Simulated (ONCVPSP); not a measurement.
## niobium (Nb): ONCV pseudisation with PBE, scalar-relativistic reference atom.

ONCVPSP 4.0.1 input, shortened (lines: element, Z, core and valence counts, functional; n l f; lmax; l rc ep ncon nbas qcut; lloc lpopt rc5 dvloc0; l nproj debl; icmod fcfact rcfact), PBE, scalar-relativistic:

```
  Nb 41.00    6    4        4      upf
    1    0    2.00
    2    0    2.00
    2    1    6.00
    3    0    2.00
    3    1    6.00
    3    2   10.00
    4    0    2.00
    4    1    6.00
    4    2    4.00
    5    0    1.00
    2
    0    1.60    0.00    5    8    9.40
    1    1.85    0.00    3    6    8.40
    2    1.85    0.00    4    8    5.70
    4    5    1.05   -1.00
    0    2    0.80
    1    2    3.40
    2    1    3.70
    3    5.75    1.15
```

All-electron outer shells of the reference configuration (PBE, scalar-relativistic, ld1.x):

```csv
shell,level (eV),outermost node (bohr),outermost maximum (bohr)
3d,-196.29,–,0.33
4s,-58.39,0.53,1.04
4p,-34.52,0.54,1.12
5s,-3.98,1.41,3.08
4d,-3.04,0.55,1.49
```

Problem. Is a potential produced?

Solution. No. ONCVPSP 4.0.1 stopped with "ERROR pspot: first pseudo wave function has node, program will stop": the optimised pseudo-wave of the first projector has a node, so the radial equation cannot be inverted for a potential. It happened in the s channel.

Cost: the ONCVPSP run behind this lasted 0.14 s of wall time on one thread (processor not recorded).
